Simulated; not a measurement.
Results at the PBE0-D4/def2-TZVP geometry: size of the dipole moment (B3LYP/def2-TZVPP) 1.29 D; HOMO energy (ωB97M-V/def2-TZVPP) -9.83 eV; HOMO energy (B3LYP/def2-TZVPP) -7.56 eV.

Each molecule was computed in one conformer, which needn't be the lowest.

Problem. Which molecule gave them?
A. `FB[CH2][GeH3]`
B. `CC1(Cl)CB1F`
C. `F[CH2][SnH2][SiH3]`
D. `C[SiH]([SiH3])I`

Solution. C. The others give `FB[CH2][GeH3]`: 1.46, -10.98, -8.52; `CC1(Cl)CB1F`: 2.01, -9.52, -7.08; `C[SiH]([SiH3])I`: 1.86, -9.41, -7.13.

B3LYP here is the variant with VWN-RPA as its local correlation; programs differ in this.

Wall times of runs on species here: PBE0-D4/def2-TZVP vibrational analysis (2 runs), 2.1 to 2.4 min each. They ran on 4 threads of virtual AMD Turin (where recorded). Some shared hosts; development build.
